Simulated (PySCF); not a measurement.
CH7AlO2, neutral, multiplicity 1.

```xyz
11

Al    -1.0804    -0.0065    -0.4327
H     -2.2443    -0.3429     0.6064
H     -1.1155    -0.6598    -1.8907
O     -0.3264     1.5568    -0.2650
H     -0.7529     2.2835     0.1970
C      1.6768    -0.4477     0.8031
O      0.5143    -1.0357     0.1886
H      1.9352    -0.9978     1.7200
H      1.4020     0.5906     1.0207
H      2.5221    -0.4524     0.0994
H      0.7336    -1.8188    -0.3348
```
Charge 0, spin multiplicity 1.

The structure is a stationary point at B3LYP-D3(BJ)/def2-SVP. The structure was generated by enumeration; whether it is a known compound was not checked.

Computed with HF/pcSseg-1 in PySCF. Non-relativistic, no solvent.

### Question
Give the absolute GIAO shielding of each atom: isotropic value and principal components (ppm). (Estimate from the structure and the level; the computed values follow.)

### Answer

```
atom  σ(iso)    σ11    σ22    σ33   span
----  ------  -----  -----  -----  -----
Al1    478.6  433.2  475.9  526.6   93.4
H2      28.0   25.2   25.8   33.1    7.8
H3      28.1   25.0   26.3   33.2    8.2
O4     326.9  300.9  327.4  352.5   51.5
H5      30.8   23.2   24.0   45.2   22.0
C6     140.4  112.9  121.3  186.9   73.9
O7     329.0  290.4  301.8  394.7  104.3
H8      28.1   23.8   25.9   34.5   10.7
H9      26.5   20.9   28.4   30.1    9.1
H10     28.1   24.2   25.7   34.4   10.1
H11     29.4   18.9   25.3   44.1   25.2
```
